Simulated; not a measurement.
`F/C=C(\[SiH3])S` + `N[SiH2]F` → `F[SiH2]N[SiH3]` + `F/C=C\S`  (ligand exchange at the Si–C bond)

Computed with an electronic-structure code on PBE0-D4/def2-TZVP structures; ΔE is electronic, products minus reactants. CCSD(T)/CBS adds triple-zeta CCSD(T) − MP2 to the extrapolated MP2 energy (def2 sets, frozen cores). This one scheme is used for every species. Double bonds are as drawn, so ΔE can hold a change between cis and trans. DFT in def2-TZVPP. One conformer a species, not always the lowest.

`F/C=C(\[SiH3])S`:

```xyz
10

F     1.074    0.019    1.871
C     1.275   -0.208    0.562
C     0.275   -0.105   -0.301
Si   -1.446    0.359    0.293
S     0.447   -0.379   -2.024
H     2.307   -0.466    0.349
H    -2.337    0.351   -0.894
H    -1.432    1.713    0.897
H    -1.928   -0.629    1.288
H     1.764   -0.656   -2.041
```

`N[SiH2]F`:

Cartesian coordinates in Å:
```
N -0.479 0.928 0.083
Si 0.379 -0.533 0.024
F -0.271 -1.653 -0.925
H -0.429 1.605 -0.659
H -1.319 1.031 0.628
H 0.397 -1.117 1.383
H 1.722 -0.262 -0.534
```

`F[SiH2]N[SiH3]`:

```xyz
10

F    -1.716    0.424    1.848
Si   -1.493    0.261    0.270
N    -0.086   -0.627   -0.105
Si    1.532   -0.036   -0.301
H    -2.679   -0.466   -0.236
H    -1.355    1.627   -0.277
H    -0.194   -1.633   -0.116
H     2.436   -0.519    0.777
H     1.453    1.445   -0.257
H     2.103   -0.475   -1.602
```

`F/C=C\S`:

Cartesian coordinates in Å:
```
F 0.194 -0.068 1.658
C 0.645 -0.451 0.456
C 0.057 -0.071 -0.666
S -1.346 0.947 -0.834
H 1.518 -1.087 0.511
H 0.474 -0.419 -1.603
H -1.543 1.150 0.478
```

| level | ΔE (kJ/mol) |
| --- | --- |
| ωB97M-V | -55.8 |
| HF/CBS(def2) | -72.0 |

Question: What does CCSD(T)/CBS give? (An estimate is asked.)

Answer: Computed: -57.2 kJ/mol. The listed levels differ from it by 1.4, -14.8 kJ/mol.

Largest T1 diagnostic among the species: 0.013.

From PBE to PBE0 (25 % exact exchange), in def2-TZVPP and without D4, ΔE moves by −4.3 kJ/mol. In def2-TZVPP, CCSD(T) changes the Hartree–Fock value by +13.6 kJ/mol (the triples alone add +2.7 kJ/mol) and MP2 changes it by +14.4 kJ/mol.

CCSD(T)/CBS has its own doubt, a few kJ/mol and more with outer-core shells, so smaller differences from it don't rank the levels.

Wall times of runs on species here (7 to 10 atoms): PBE0-D4/def2-TZVPP single point (4 runs), 1.8 to 4.1 s each on 2 to 4 threads; wB97M-V/def2-TZVPP single point (4 runs), 6.5 to 12 s each on 2 to 4 threads; PBE0-D4/def2-TZVP relaxation (4 runs), 10 to 21 s each on 2 to 4 threads, plus one NVIDIA H100 GPU for one of the runs; PBE0-D4/def2-TZVP vibrational analysis (3 runs), 43 to 62 s each on 2 threads, plus one NVIDIA H100 GPU for one of the runs. They ran on AMD EPYC 7R13 or Arm Neoverse V2 (where recorded). Some hosts and some GPUs were shared, and the program was a development build.
